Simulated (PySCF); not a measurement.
A spin–spin coupling run with PySCF 2.14.0 with density-fitted response routines (density fitting, non-relativistic, gas phase) on SMILES C(=C)C/C=C\[O][GeH3], C₅H₁₀GeO:

```
$ OMP_NUM_THREADS=1 python probes_run.py task.json out

{"job": {"kind": "j", "xc": "B3LYP", "basis": "pcJ-1"}, "charge": 0, "multiplicity": 1}
C     -1.543093     1.784065     0.166111
C     -1.657595     0.457587     0.246797
C     -1.068112    -0.526057    -0.724599
C     -0.381288    -1.688679    -0.069063
C      0.943272    -1.850407     0.044538
O      1.897543    -1.008270    -0.403171
Ge     2.164183     0.664713     0.205087
H     -2.008171     2.443533     0.903567
H     -0.983643     2.261395    -0.645233
H     -2.226801     0.023274     1.078666
H     -0.377755    -0.009483    -1.410876
H     -1.886185    -0.920367    -1.355800
H     -1.006437    -2.484092     0.348060
H      1.347746    -2.764063     0.501177
H      1.551122     1.654236    -0.798051
H      3.692517     0.812784     0.248142
H      1.516646     0.767560     1.593331
```

Hardware: 1 thread of an Arm Neoverse V1, shared host. The job also computes field gradients.

Question: How large is the calculation?

Answer: 80 electrons, 303 basis functions and 1229 auxiliary functions.

Question: How long does it take, and how much memory does it need?

Answer: 2.1 min of wall time, with 13 SCF cycles; peak memory 1.3 GiB. Times on a shared host scatter by some tens of per cent.

Question: And these other runs on the same molecule and hardware: GIAO shielding at PBE/pcSseg-1; GIAO shielding at PBE0/pcSseg-1?

Answer: PBE/pcSseg-1: 193 functions, 40 s; PBE0/pcSseg-1: 193 functions, 32 s.
